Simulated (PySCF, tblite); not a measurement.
Isomers of C4H12N2Si2. All values are computed: GFN2-xTB (tblite) harmonic vibrations without scaling, gas phase. Against measured fundamentals such values can be off by several per cent, at times by over 20. Modes of hydrogen on silicon can be 10 to 20 % off. One conformer each.

Electronic energies: PBE0/pcSseg-1 single points on the GFN2-xTB geometries (PySCF, gas phase).

| SMILES | electronic energy, lowest = 0 (kJ/mol) |
| --- | --- |
| C=N[Si@@]1(C[SiH3])CCN1 | 131.1 |
| CN([SiH3])C[SiH2]CC#N | 198.1 |
| CC(C)([SiH2]N)[SiH2]C#N | 87.0 |
| C=CN1[SiH2]CN[Si@H]1C | 0.0 |
| C[SiH2]N[SiH2]CCC#N | 36.9 |
| N#C[SiH2]CNCC[SiH3] | 226.4 |
| C[Si](C)(CC#N)[SiH2]N | 35.7 |

How do GFN2-xTB zero-point energies change the relative energies?

```tsv
SMILES	ZPE (kJ/mol)	of it from modes above 1550 cm⁻¹	electronic (kJ/mol)	with ZPE, lowest = 0 (kJ/mol)	lowest mode (cm⁻¹)	rings
C=CN1[SiH2]CN[Si@H]1C	402.1	215.5	0.0	0.0	62	1
C[Si](C)(CC#N)[SiH2]N	397.8	226.2	35.7	31.5	34	0
C[SiH2]N[SiH2]CCC#N	390.0	213.6	36.9	24.9	9	0
CC(C)([SiH2]N)[SiH2]C#N	391.9	216.7	87.0	76.8	42	0
C=N[Si@@]1(C[SiH3])CCN1	397.9	213.4	131.1	126.9	51	1
CN([SiH3])C[SiH2]CC#N	384.0	204.5	198.1	180.1	29	0
N#C[SiH2]CNCC[SiH3]	387.0	206.7	226.4	211.3	32	0
```

The zero-point energies span 18.1 kJ/mol, from `CN([SiH3])C[SiH2]CC#N` to `C=CN1[SiH2]CN[Si@H]1C`. The lowest isomer stays, but the order above it changes.

And how do the electronic energies of GFN2-xTB itself compare?

`C=CN1[SiH2]CN[Si@H]1C` 0.0; `C[Si](C)(CC#N)[SiH2]N` 213.0; `C[SiH2]N[SiH2]CCC#N` 93.4; `CC(C)([SiH2]N)[SiH2]C#N` 205.8; `C=N[Si@@]1(C[SiH3])CCN1` 192.2; `CN([SiH3])C[SiH2]CC#N` 156.1; `N#C[SiH2]CNCC[SiH3]` 282.4 kJ/mol, lowest = 0. Against the energies above, taken from the same isomer `C=CN1[SiH2]CN[Si@H]1C`, the largest difference is 177.3 kJ/mol.

What do entropy and thermal enthalpy add at 298.15 K and 1 bar (rigid rotor, harmonic oscillator, one conformer each)?

```
                 SMILES  point group  symmetry number  S (J/(mol K))  H − H(0) (kJ/mol)  ZPE + H − H(0) − TS (kJ/mol)
  C=CN1[SiH2]CN[Si@H]1C           C1                1          429.7              32.05                         306.0
  C[Si](C)(CC#N)[SiH2]N           C1                1          482.9              38.12                         292.0
CC(C)([SiH2]N)[SiH2]C#N           C1                1          452.6              35.67                         292.7
C=N[Si@@]1(C[SiH3])CCN1           C1                1          447.1              33.47                         298.1
  CN([SiH3])C[SiH2]CC#N           C1                1          470.8              35.20                         278.9
    N#C[SiH2]CNCC[SiH3]           C1                1          466.8              34.71                         282.5
```

Not tabulated: `C[SiH2]N[SiH2]CCC#N` (lowest mode only 9 cm⁻¹).

Wall time of the runs with 20 atoms in the input: PBE0/pcSseg-1 NMR shielding in PySCF (7 runs), 42 s to 2.4 min each. They ran on one thread of various Arm Neoverse and Intel Xeon processors. Each time covers all that its run computed. The hosts were shared, so the times are rough.
